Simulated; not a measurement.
Ag IV, 44 electrons, occupied as [Ar] 3d10 4s1.75 4p6 4d8 5d0.25 (fractional occupations, a model configuration). All-electron calculation, Dirac Kohn-Sham, BP86, spin-unpolarised, spherical densities, point nucleus; open shells fill j = l - 1/2 first. Program: a radial shooting solver on a logarithmic mesh with Libxc functionals.

Spin-orbit splittings of the eigenvalues, e(l+1/2) - e(l-1/2), with zeta = 2 splitting/(2l+1) and mean radii in bohr:

\begin{tabular}{lrrrrr}
shell & occ. & splitting (eV) & zeta (eV) & <r> j=l-1/2 & <r> j=l+1/2 \\ \hline
2p & 6 & 175.4 & 116.9 & 0.1141 & 0.1192 \\
3p & 6 & 30.96 & 20.64 & 0.3599 & 0.3708 \\
3d & 10 & 6.236 & 2.495 & 0.3436 & 0.3471 \\
4p & 6 & 5.271 & 3.514 & 0.9635 & 0.9923 \\
4d & 8 & 0.6877 & 0.2751 & 1.226 & 1.238 \\
5p & 0 & 0.6691 & 0.4460 & 2.652 & 2.721 \\
5d & 0.25 & 0.07300 & 0.02920 & 3.832 & 3.853 \\
\end{tabular}

Run time: the calculation behind this took 0.14 s on one thread of Arm Neoverse V2. The host was shared with other jobs, which can slow a run.
